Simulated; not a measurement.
**Nudged elastic band run: H7N3Si**

Input:

```yaml
crystal:
  periodic: [false, false, false]
  atoms:
    - { symbol: "N", position_ang: [-1.259658, 0.945377, -0.087309] }
    - { symbol: Si, position_ang: [0.323372, 0.214329, 0.002596] }
    - { symbol: "N", position_ang: [0.400062, -0.336568, 1.655514] }
    - { symbol: "N", position_ang: [0.466197, -0.975682, -1.265766] }
    - { symbol: H, position_ang: [-1.53773, 1.32364, -0.98845] }
    - { symbol: H, position_ang: [-1.487438, 1.614593, 0.643741] }
    - { symbol: H, position_ang: [1.539254, 1.078845, -0.186022] }
    - { symbol: H, position_ang: [1.293615, -0.731266, 1.938972] }
    - { symbol: H, position_ang: [-0.339995, -0.975153, 1.939155] }
    - { symbol: H, position_ang: [1.031779, -0.733049, -2.072805] }
    - { symbol: H, position_ang: [-0.364158, -1.482067, -1.559125] }
basis:
  gaussian: { orbitals: cc-pVDZ }
hamiltonian:
  xc: pbe0
neb:
  order_check: false
  images: 5
  f_tol: 0.03
  max_iterations: 60
  initial_path: idpp
  final_atoms:
    - { symbol: "N", position_ang: [-1.13563759, 1.21648324, 0.07591585] }
    - { symbol: Si, position_ang: [0.31372467, 0.2412058, 0.03015122] }
    - { symbol: "N", position_ang: [0.16604152, -0.77492813, 1.4345319] }
    - { symbol: "N", position_ang: [0.6706452, -0.8870588, -1.25577595] }
    - { symbol: H, position_ang: [-2.02674319, 0.72773502, 0.03587012] }
    - { symbol: H, position_ang: [-1.16378511, 2.01559473, -0.55139603] }
    - { symbol: H, position_ang: [1.42267342, 1.25256609, -0.06266546] }
    - { symbol: H, position_ang: [0.91498776, -1.44403647, 1.58657743] }
    - { symbol: H, position_ang: [-0.06145166, -0.30667787, 2.30673571] }
    - { symbol: H, position_ang: [0.98329209, -0.48660288, -2.13599965] }
    - { symbol: H, position_ang: [-0.01844711, -1.61128172, -1.44344414] }
```

Command:

```bash
$ dft run input.yaml --threads 2 --pin off --max-ram 3072MiB --backend cpu --events-out ev --progress --plain --runs-dir out
```

Output, in part (warnings, iteration lines, the closing report on the highest movable image, with atoms numbered from 0):

```
NEB end point (image 0): max|allowed force component| = 7.697e-3 eV/Å (the criterion of neb.relax_end_points is 1.000e-2)
NEB end point (image 6): max|allowed force component| = 1.801e-3 eV/Å (the criterion of neb.relax_end_points is 1.000e-2)
NEB iter   1: max|band force component| = 6.248e-1 eV/Å  barrier→ = 0.1907 eV  barrier← = 0.2300 eV  Δτ_max = 0.1069 Å  (176 SCF iters)
NEB iter   2: max|band force component| = 3.938e-1 eV/Å  barrier→ = 0.1387 eV  barrier← = 0.1780 eV  CI = image 3  Δτ_max = 0.2000 Å  (135 SCF iters)
NEB iter   3: max|band force component| = 2.380e-1 eV/Å  barrier→ = 0.1051 eV  barrier← = 0.1445 eV  CI = image 3  Δτ_max = 0.0442 Å  (134 SCF iters)
NEB iter   4: max|band force component| = 9.908e-2 eV/Å  barrier→ = 0.0978 eV  barrier← = 0.1372 eV  CI = image 3  Δτ_max = 0.0915 Å  (141 SCF iters)
NEB iter   5: max|band force component| = 1.308e-1 eV/Å  barrier→ = 0.0946 eV  barrier← = 0.1340 eV  CI = image 3  Δτ_max = 0.0287 Å  (141 SCF iters)
NEB iter   6: max|band force component| = 5.919e-2 eV/Å  barrier→ = 0.0923 eV  barrier← = 0.1317 eV  CI = image 3  Δτ_max = 0.0460 Å  (133 SCF iters)
NEB iter   7: max|band force component| = 4.884e-2 eV/Å  barrier→ = 0.0891 eV  barrier← = 0.1285 eV  CI = image 3  Δτ_max = 0.0460 Å  (139 SCF iters)
NEB iter   8: max|band force component| = 4.703e-2 eV/Å  barrier→ = 0.0861 eV  barrier← = 0.1255 eV  CI = image 3  Δτ_max = 0.0916 Å  (133 SCF iters)
NEB iter   9: max|band force component| = 4.981e-2 eV/Å  barrier→ = 0.0800 eV  barrier← = 0.1193 eV  CI = image 3  Δτ_max = 0.0917 Å  (139 SCF iters)
NEB iter  10: max|band force component| = 6.385e-2 eV/Å  barrier→ = 0.0738 eV  barrier← = 0.1131 eV  CI = image 3  Δτ_max = 0.0917 Å  (141 SCF iters)
NEB iter  11: max|band force component| = 7.081e-2 eV/Å  barrier→ = 0.0687 eV  barrier← = 0.1080 eV  CI = image 3  Δτ_max = 0.0918 Å  (139 SCF iters)
NEB iter  12: max|band force component| = 6.423e-2 eV/Å  barrier→ = 0.0653 eV  barrier← = 0.1047 eV  CI = image 3  Δτ_max = 0.0395 Å  (139 SCF iters)
NEB iter  13: max|band force component| = 1.091e0 eV/Å  barrier→ = 0.0654 eV  barrier← = 0.1048 eV  CI = image 4  Δτ_max = 0.0924 Å  (132 SCF iters)
NEB iter  14: max|band force component| = 6.414e-1 eV/Å  barrier→ = 0.0701 eV  barrier← = 0.1094 eV  CI = image 3  Δτ_max = 0.1165 Å  (138 SCF iters)
NEB iter  15: max|band force component| = 1.133e0 eV/Å  barrier→ = 0.0656 eV  barrier← = 0.1050 eV  CI = image 4  Δτ_max = 0.1691 Å  (137 SCF iters)
NEB iter  16: max|band force component| = 1.049e0 eV/Å  barrier→ = 0.0737 eV  barrier← = 0.1130 eV  CI = image 3  Δτ_max = 0.1815 Å  (136 SCF iters)
NEB iter  17: max|band force component| = 4.336e-1 eV/Å  barrier→ = 0.0726 eV  barrier← = 0.1120 eV  CI = image 3  Δτ_max = 0.1212 Å  (137 SCF iters)
NEB iter  18: max|band force component| = 6.195e-2 eV/Å  barrier→ = 0.0630 eV  barrier← = 0.1023 eV  CI = image 3  Δτ_max = 0.0981 Å  (135 SCF iters)
NEB iter  19: max|band force component| = 9.518e-1 eV/Å  barrier→ = 0.0645 eV  barrier← = 0.1039 eV  CI = image 4  Δτ_max = 0.1268 Å  (137 SCF iters)
NEB iter  20: max|band force component| = 3.889e-2 eV/Å  barrier→ = 0.0664 eV  barrier← = 0.1057 eV  CI = image 4  Δτ_max = 0.0202 Å  (137 SCF iters)
NEB iter  21: max|band force component| = 1.906e-2 eV/Å  barrier→ = 0.0662 eV  barrier← = 0.1056 eV  CI = image 4  Δτ_max = 0.0000 Å  (248 SCF iters)
Total energy: -12455.28808509 eV, -457.7233946296 hartree
Atom 0 at    -1.267789     0.967501     0.062575 Å, force     0.004967    -0.016160     0.000978 eV/Å
Atom 1 at     0.306507     0.185029     0.107811 Å, force     0.000358     0.015130    -0.010993 eV/Å
Atom 2 at     0.147407    -1.089846     1.279842 Å, force    -0.016390    -0.014125    -0.007517 eV/Å
Atom 3 at     0.777869    -0.564264    -1.387910 Å, force     0.000093     0.016034     0.002737 eV/Å
Atom 4 at    -1.596522     1.172331    -0.877946 Å, force    -0.003586     0.005631     0.001201 eV/Å
Atom 5 at    -1.360108     1.815446     0.617785 Å, force    -0.000992    -0.000110    -0.004726 eV/Å
Atom 6 at     1.398301     1.179866     0.409910 Å, force     0.008387    -0.007268    -0.001311 eV/Å
Atom 7 at     0.984789    -1.457060     1.720609 Å, force     0.008334     0.004307     0.003647 eV/Å
Atom 8 at    -0.585765    -0.957005     1.969420 Å, force    -0.002483     0.001603     0.015213 eV/Å
Atom 9 at     1.053360     0.029067    -2.164600 Å, force    -0.000387    -0.005024    -0.001584 eV/Å
Atom 10 at     0.207250    -1.338068    -1.716996 Å, force     0.001700    -0.000018     0.002354 eV/Å
Dipole moment:    -0.105463     0.195529    -0.080971 e Å
```

The run converged. A vibrational analysis at the climbing image gives one clearly imaginary mode, 139i cm⁻¹: a first-order saddle point.

Final band (atoms are numbered from 1 in the order of the input):

| image | path coordinate (Å) | energy (eV) | dihedral H5–N1–Si2–N3 (°) |
| --- | --- | --- | --- |
| 0 | 0.00 | 0.000 | -179 |
| 1 | 0.38 | 0.007 | -172 |
| 2 | 0.76 | 0.055 | -163 |
| 3 | 1.14 | 0.062 | -153 |
| 4 | 1.52 | 0.066 | -136 |
| 5 | 2.35 | 0.018 | -96 |
| 6 | 3.19 | -0.039 | -60 |

Time of the run: 2.7 min on 2 threads of AMD EPYC 7R13 Processor (Zen 3), with other jobs on the host, peak memory 0.23 GiB.
